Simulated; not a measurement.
Reactions of `C=CCC1CO1`.

Isolated molecules relaxed with PBE0-D4/def2-TZVP; ΔE leaves out vibrations. CCSD(T)/CBS adds triple-zeta CCSD(T) − MP2 to the extrapolated MP2 energy (def2 sets, frozen cores). This one scheme is used for every species. Functionals use def2-TZVPP. def2 core potentials past Kr. For I, Te outer-core shells are correlated without core-valence functions, which leaves a few kJ/mol of doubt a bond. Each species was taken in one conformer, which may not be the lowest.

| reaction | HF/CBS(def2) (kcal/mol) | ωB97X-V (kcal/mol) | ωB97M-V (kcal/mol) | MP2/CBS(def2) (kcal/mol) | CCSD(T)/CBS(def2) (kcal/mol) |
| --- | --- | --- | --- | --- | --- |
| `C=CCC1CO1` + `C=C[SiH2]Cl` → `C=C[SiH](Cl)C=C` + `CC1CO1` | -9.0 | -9.2 | -9.8 | -10.3 | -9.8 |
| `C=CCC1CO1` + H₂Te → `C=CC[TeH]` + `C1CO1` | 3.8 | 4.1 | 3.8 | 0.1 | 1.6 |
| `C=CCC1CO1` + `BCl` → `ClBC1CO1` + propene | -8.2 | -9.1 | -9.8 | -9.6 | -9.3 |
| `C=CCC1CO1` + `C[SiH2][TeH]` → `C=C[Te][SiH2]C` + `CC1CO1` | 2.6 | 1.3 | 1.1 | -2.1 | -0.5 |
| `C=CCC1CO1` + H₂O → `OCC1CO1` + ethylene | 8.5 | 11.2 | 11.8 | 15.4 | 13.4 |
| `C=CCC1CO1` + CH₄ → `C=CCC` + `C1CO1` | 3.9 | 6.1 | 6.3 | 6.5 | 6.1 |
| `C=CCC1CO1` + HI → `IC1CO1` + propene | 6.1 | 5.2 | 5.1 | 2.7 | 3.9 |

Largest T1 diagnostic: 0.012, for `ClBC1CO1`.

Wall-clock times of runs on species here: PBE0-D4/def2-TZVP vibrational analysis (17 runs), 0.8 s to 3.7 min each. They ran on 2 to 4 threads of AMD EPYC 7R13 or Arm Neoverse V1 (where recorded), plus one NVIDIA H100 GPU for one of the runs. Some shared hosts and GPUs; development build.
